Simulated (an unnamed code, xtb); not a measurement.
One start, two levels: O3Ti2, start arrangement: planar ring, atoms in the order Ti-Ti-O-O-O.

```xyz
5

Ti    -0.0933     1.3011    -1.1943
Ti    -1.6260     0.6918     0.0715
O     -0.9117    -0.8735     1.2385
O      1.0627    -1.2317     0.6939
O      1.5684     0.1123    -0.8096
```
Charge 0, spin multiplicity 1.

With GFN2-xTB in xtb the first stationary point (minimum) lies 328.6 kcal/mol below the start; the atoms rearrange to a network that is three-dimensional, 5 bonds (2 O with 1 neighbour, 1 O with 2 neighbours, 2 Ti with 3 neighbours); point group C2.

Q: What does B3LYP (VWN5)-D3(BJ)/def2-TZVP, restricted (unnamed code) give from the same start?

A: A different structure: the first stationary point (minimum) lies 117.5 kcal/mol below the start; the atoms rearrange to a network that is planar, 5 bonds (3 O with 2 neighbours, 2 Ti with 2 neighbours); point group C2v.
Bonds (Å): Ti1–Ti2 2.174, Ti1–O5 1.819, Ti2–O3 1.819, O3–O4 1.432, O4–O5 1.432; angles (°): Ti2–Ti1–O5 91.7, Ti1–Ti2–O3 91.7, Ti2–O3–O4 125.5, O3–O4–O5 105.7, Ti1–O5–O4 125.5. The multiplicity was held at 1; other spin states were not compared, and one may lie lower.
GFN2-xTB: The run left the plane of its flat start without a push: numerical noise or an electronic solution of lower symmetry broke it.
B3LYP (VWN5)-D3(BJ): Another start of this set ends 252.9 kcal/mol lower at this level (three-dimensional, 7 bonds (3 O with 2 neighbours, 2 Ti with 4 neighbours); D3h). Bonds are judged by distance (1.2 times the sum of covalent radii, 1.32 for bridging hydrogen, 1.5 where pieces are held stiffly; atoms across a flat four-ring of two O, N, S or halogen bridges, and doubly bridged s-block atoms, are not joined).
